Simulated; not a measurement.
Results of a calculation; reference values are marked as such.
All-electron atom: Bk9+ in [Rn] 5f2 (not the ground configuration).

Code: a radial shooting solver on a logarithmic mesh with Libxc functionals. Model: scalar-relativistic Kohn-Sham, PBE, spin-polarised, spherical densities, finite nucleus; open shells are filled with parallel spins first (spin-orbit coupling, left out, can overturn this in heavy ions); Fermi nuclear charge, rms radius 5.82 fm (estimated from 0.836 A^(1/3) + 0.57 fm).

Energy parts (hartree):
| part | energy |
|---|---|
| total | -32027.9625 |
| kinetic | 38523.4316 |
| electron-nucleus | -81365.4577 |
| Hartree | 11327.5766 |
| exchange-correlation | -513.5129 |

Orbitals (lengths in bohr, moments of r in powers of bohr; <r^-3> diverges for s and p1/2; r(90%) holds 90 % of the orbital's charge):
1s down: occ. 1; eigenvalue (hartree) -4858.710; <r> 0.01260; <r^4> 1.471e-07; r(90%) 0.0235
1s up: occ. 1; eigenvalue (hartree) -4858.710; <r> 0.01260; <r^4> 1.471e-07; r(90%) 0.0235
2s up: occ. 1; eigenvalue (hartree) -932.0929; <r> 0.05285; <r^4> 0.00001960; r(90%) 0.0828
2s down: occ. 1; eigenvalue (hartree) -932.0925; <r> 0.05285; <r^4> 0.00001960; r(90%) 0.0828
2p up: occ. 3; eigenvalue (hartree) -760.6004; <r> 0.05000; <r^-3> 59680; <r^4> 0.00001887; r(90%) 0.0819
2p down: occ. 3; eigenvalue (hartree) -760.6000; <r> 0.05000; <r^-3> 59680; <r^4> 0.00001887; r(90%) 0.0819
3s up: occ. 1; eigenvalue (hartree) -243.6773; <r> 0.1365; <r^4> 0.0006891; r(90%) 0.201
3s down: occ. 1; eigenvalue (hartree) -243.6640; <r> 0.1365; <r^4> 0.0006890; r(90%) 0.201
3p up: occ. 3; eigenvalue (hartree) -196.6460; <r> 0.1419; <r^-3> 14780; <r^4> 0.0008568; r(90%) 0.212
3p down: occ. 3; eigenvalue (hartree) -196.6320; <r> 0.1419; <r^-3> 14780; <r^4> 0.0008567; r(90%) 0.212
3d up: occ. 5; eigenvalue (hartree) -159.0234; <r> 0.1295; <r^-3> 1561; <r^4> 0.0006666; r(90%) 0.200
3d down: occ. 5; eigenvalue (hartree) -159.0123; <r> 0.1295; <r^-3> 1561; <r^4> 0.0006665; r(90%) 0.200
4s up: occ. 1; eigenvalue (hartree) -68.21038; <r> 0.2938; <r^4> 0.01352; r(90%) 0.420
4s down: occ. 1; eigenvalue (hartree) -68.20215; <r> 0.2938; <r^4> 0.01352; r(90%) 0.420
4p up: occ. 3; eigenvalue (hartree) -52.86378; <r> 0.3186; <r^-3> 4004; <r^4> 0.01927; r(90%) 0.459
4p down: occ. 3; eigenvalue (hartree) -52.85694; <r> 0.3186; <r^-3> 4003; <r^4> 0.01927; r(90%) 0.459
4d up: occ. 5; eigenvalue (hartree) -38.54417; <r> 0.3295; <r^-3> 389.7; <r^4> 0.02379; r(90%) 0.486
4d down: occ. 5; eigenvalue (hartree) -38.53642; <r> 0.3295; <r^-3> 389.7; <r^4> 0.02378; r(90%) 0.486
4f up: occ. 7; eigenvalue (hartree) -23.80880; <r> 0.3208; <r^-3> 89.20; <r^4> 0.02500; r(90%) 0.494
4f down: occ. 7; eigenvalue (hartree) -23.79619; <r> 0.3208; <r^-3> 89.19; <r^4> 0.02495; r(90%) 0.493
5s up: occ. 1; eigenvalue (hartree) -19.82324; <r> 0.5980; <r^4> 0.2214; r(90%) 0.841
5s down: occ. 1; eigenvalue (hartree) -19.78103; <r> 0.5974; <r^4> 0.2206; r(90%) 0.840
5p up: occ. 3; eigenvalue (hartree) -14.89840; <r> 0.6718; <r^-3> 1029; <r^4> 0.3596; r(90%) 0.951
5p down: occ. 3; eigenvalue (hartree) -14.84486; <r> 0.6711; <r^-3> 1033; <r^4> 0.3584; r(90%) 0.950
5d up: occ. 5; eigenvalue (hartree) -9.97440; <r> 0.7656; <r^-3> 86.65; <r^4> 0.6398; r(90%) 1.10
5d down: occ. 5; eigenvalue (hartree) -9.91295; <r> 0.7650; <r^-3> 86.96; <r^4> 0.6395; r(90%) 1.10
6s up: occ. 1; eigenvalue (hartree) -6.82989; <r> 1.200; <r^4> 3.483; r(90%) 1.67
6s down: occ. 1; eigenvalue (hartree) -6.78194; <r> 1.204; <r^4> 3.526; r(90%) 1.68
6p up: occ. 3; eigenvalue (hartree) -5.34547; <r> 1.387; <r^-3> 250.5; <r^4> 6.244; r(90%) 1.94
6p down: occ. 3; eigenvalue (hartree) -5.31121; <r> 1.392; <r^-3> 246.9; <r^4> 6.335; r(90%) 1.95
5f up: occ. 2; eigenvalue (hartree) -5.28146; <r> 0.9598; <r^-3> 13.40; <r^4> 1.795; r(90%) 1.44
5f down: occ. 0; eigenvalue (hartree) -5.22023; <r> 0.9623; <r^-3> 13.37; <r^4> 1.826; r(90%) 1.44

The highest occupied level is 5f up at -143.72 eV. Summed over all electrons, <r^2> = 32.83 bohr^2, which gives a Langevin (diamagnetic) susceptibility term of -26 x 10^-6 cm^3/mol.

The run behind this took 0.33 s on one thread (processor not recorded).
